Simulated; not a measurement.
Pr II, 58 electrons, occupied as [Xe] 4f3 6s0.5 7s0.5 (fractional occupations, a model configuration).

Calculated with a radial shooting solver on a logarithmic mesh with Libxc functionals: Dirac Kohn-Sham, AM05, spin-unpolarised, spherical densities, finite nucleus; open shells are shared between the two j in proportion to 2j + 1; Fermi nuclear charge, rms radius 4.8919 fm.

Energy parts (eV):
total: -251307.11
kinetic: 270222.77
electron-nucleus: -612954.25
Hartree: 97137.63
exchange-correlation: -5713.26

Orbitals (lengths in bohr, moments of r in powers of bohr; r(90%) holds 90 % of the orbital's charge):
1s1/2: occ. 2; eigenvalue (eV) -41742.37; <r^4> 1.650e-06; <r^2> 0.0007906; r(90%) 0.0435; <r> 0.02411
2s1/2: occ. 2; eigenvalue (eV) -6719.845; <r^4> 0.0002696; <r^2> 0.01249; r(90%) 0.159; <r> 0.1026
2p1/2: occ. 2; eigenvalue (eV) -6353.374; <r^4> 0.0001690; <r^2> 0.009139; r(90%) 0.142; <r> 0.08609
2p3/2: occ. 4; eigenvalue (eV) -5871.861; <r^4> 0.0002124; <r^2> 0.01039; r(90%) 0.150; <r> 0.09239
3s1/2: occ. 2; eigenvalue (eV) -1454.977; <r^4> 0.01091; <r^2> 0.08483; r(90%) 0.400; <r> 0.2723
3p1/2: occ. 2; eigenvalue (eV) -1298.900; <r^4> 0.01010; <r^2> 0.07973; r(90%) 0.394; <r> 0.2619
3p3/2: occ. 4; eigenvalue (eV) -1203.519; <r^4> 0.01200; <r^2> 0.08719; r(90%) 0.411; <r> 0.2742
3d3/2: occ. 4; eigenvalue (eV) -930.5312; <r^4> 0.009083; <r^2> 0.07100; r(90%) 0.384; <r> 0.2453
3d5/2: occ. 6; eigenvalue (eV) -909.9506; <r^4> 0.009584; <r^2> 0.07311; r(90%) 0.389; <r> 0.2492
4s1/2: occ. 2; eigenvalue (eV) -294.6625; <r^4> 0.2798; <r^2> 0.4381; r(90%) 0.896; <r> 0.6228
4p1/2: occ. 2; eigenvalue (eV) -236.2609; <r^4> 0.3271; <r^2> 0.4670; r(90%) 0.933; <r> 0.6405
4p3/2: occ. 4; eigenvalue (eV) -215.6376; <r^4> 0.3882; <r^2> 0.5087; r(90%) 0.973; <r> 0.6686
4d3/2: occ. 4; eigenvalue (eV) -119.6487; <r^4> 0.6007; <r^2> 0.6055; r(90%) 1.09; <r> 0.7220
4d5/2: occ. 6; eigenvalue (eV) -116.0318; <r^4> 0.6351; <r^2> 0.6225; r(90%) 1.10; <r> 0.7321
5s1/2: occ. 2; eigenvalue (eV) -46.4033; <r^4> 9.638; <r^2> 2.552; r(90%) 2.17; <r> 1.507
5p1/2: occ. 2; eigenvalue (eV) -30.8223; <r^4> 16.45; <r^2> 3.268; r(90%) 2.48; <r> 1.698
5p3/2: occ. 4; eigenvalue (eV) -27.9900; <r^4> 20.14; <r^2> 3.612; r(90%) 2.61; <r> 1.785
6s1/2: occ. 0.5; eigenvalue (eV) -8.8414; <r^4> 471.8; <r^2> 17.68; r(90%) 5.73; <r> 3.962
4f5/2: occ. 1.28571; eigenvalue (eV) -8.7961; <r^4> 10.92; <r^2> 1.816; r(90%) 2.04; <r> 1.148
4f7/2: occ. 1.71429; eigenvalue (eV) -8.4496; <r^4> 11.92; <r^2> 1.883; r(90%) 2.08; <r> 1.167
6p1/2: occ. 0; eigenvalue (eV) -5.9726; <r^4> 1250; <r^2> 28.38; r(90%) 7.43; <r> 4.998
6p3/2: occ. 0; eigenvalue (eV) -5.6774; <r^4> 1513; <r^2> 31.35; r(90%) 7.81; <r> 5.257
7s1/2: occ. 0.5; eigenvalue (eV) -3.6144; <r^4> 9251; <r^2> 83.17; r(90%) 12.0; <r> 8.690

The highest occupied level is 7s1/2 at -3.614 eV. The configuration is held as typed, so some empty levels lie below it. Summed over all electrons, <r^2> = 93.56 bohr^2, which gives a Langevin (diamagnetic) susceptibility term of -74.1 x 10^-6 cm^3/mol. The electron density at the nucleus is 4.157e+05 e/bohr^3.

Timing: the run behind this took 0.21 s on one thread (processor not recorded).
